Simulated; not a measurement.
Computed with an electronic-structure code on PBE0-D4/def2-TZVP structures; ΔE is electronic, products minus reactants. CCSD(T)/CBS is the MP2 limit (def2-TZVPP, def2-QZVPP) plus CCSD(T) − MP2 in def2-TZVPP, frozen cores. This one scheme is used for every species. Functionals use def2-TZVPP. B3LYP here is the variant with VWN-RPA as its local correlation; programs differ in this. One conformer a species, not always the lowest.

`CC(=N)[SiH3]` + `CS[Si]O` → `CS[Si]O[SiH3]` + `CC=N`  (ligand exchange at the Si–C bond)

`CC(=N)[SiH3]`:

```xyz
11

C    -0.726   -1.307    0.384
C    -0.085    0.039    0.535
N    -0.044    0.573    1.689
Si    0.633    0.873   -1.015
H    -1.561   -1.258   -0.323
H    -1.089   -1.660    1.350
H    -0.012   -2.029   -0.023
H     0.415    1.484    1.664
H     1.200    2.184   -0.606
H    -0.429    1.076   -2.037
H     1.698    0.025   -1.616
```

`CS[Si]O`:

Cartesian coordinates in Å:
```
C -0.236 1.154 -1.007
S 0.717 -0.233 -0.333
Si -0.572 -0.799 1.287
O 0.265 -2.067 1.930
H -0.496 0.939 -2.042
H 0.370 2.058 -0.964
H -1.151 1.306 -0.430
H 1.103 -2.358 1.560
```

`CS[Si]O[SiH3]`:

Cartesian coordinates in Å:
```
C -0.892 -2.011 0.397
S -2.319 -0.995 -0.065
Si -1.632 0.987 -0.485
O -0.005 0.847 -0.222
Si 1.365 1.759 -0.266
H 0.021 -1.420 0.354
H -0.825 -2.850 -0.294
H -1.043 -2.386 1.409
H 1.969 1.773 1.089
H 1.049 3.148 -0.688
H 2.312 1.146 -1.229
```

`CC=N`:

```xyz
8

C    -0.271    0.205   -0.746
C    -0.186   -0.241    0.676
N     0.846   -0.341    1.397
H    -0.926    1.078   -0.831
H     0.712    0.460   -1.148
H    -0.715   -0.581   -1.364
H    -1.139   -0.513    1.143
H     1.680   -0.066    0.872
```

```csv
level,ΔE (kJ/mol),difference from CCSD(T)/CBS
PBE-D4,-88.6,15.3
ωB97X-V,-103.1,0.8
r2SCAN,-101.0,2.9
B3LYP,-107.0,-3.1
MP2/def2-TZVPP,-106.4,-2.5
CCSD/def2-TZVPP,-109.5,-5.6
CCSD(T)/def2-TZVPP,-105.9,-2.0
HF/def2-QZVPP,-129.2,-25.3
MP2/CBS(def2),-104.4,-0.5
CCSD/CBS(def2),-107.4,-3.5
CCSD(T)/CBS,-103.9,0
```

Largest T1 diagnostic among the species: 0.014.

From PBE to PBE0 (25 % exact exchange), in def2-TZVPP and without D4, ΔE moves by −7.1 kJ/mol. In def2-TZVPP, CCSD(T) changes the Hartree–Fock value by +21.8 kJ/mol (the triples alone add +3.5 kJ/mol) and MP2 changes it by +21.4 kJ/mol.

CCSD(T)/CBS has its own doubt, a few kJ/mol and more with outer-core shells, so smaller differences from it don't rank the levels.

Wall-clock times of runs on species here (8 to 11 atoms): PBE-D4/def2-TZVPP single point (4 runs), 1.1 to 3.8 s each on 2 to 4 threads; PBE0-D4/def2-TZVPP single point (4 runs), 1.1 to 3.8 s each on 2 to 4 threads; MP2/def2-QZVPP single point (3 runs), 6.5 to 33 s each on 2 to 4 threads; CCSD(T)/def2-QZVPP single point, 31 s on one NVIDIA H100 GPU, with 2 threads; CCSD(T)/def2-TZVPP single point (4 runs), 12 s to 7.9 min each on 2 to 4 threads, plus one NVIDIA H100 GPU for one of the runs; PBE0-D4/def2-TZVP vibrational analysis (3 runs), 29 s to 3.3 min each on 2 to 4 threads. They ran on various AMD EPYC, Arm Neoverse and Intel Xeon processors (where recorded). Some hosts and some GPUs were shared with other jobs. The program was a development build.
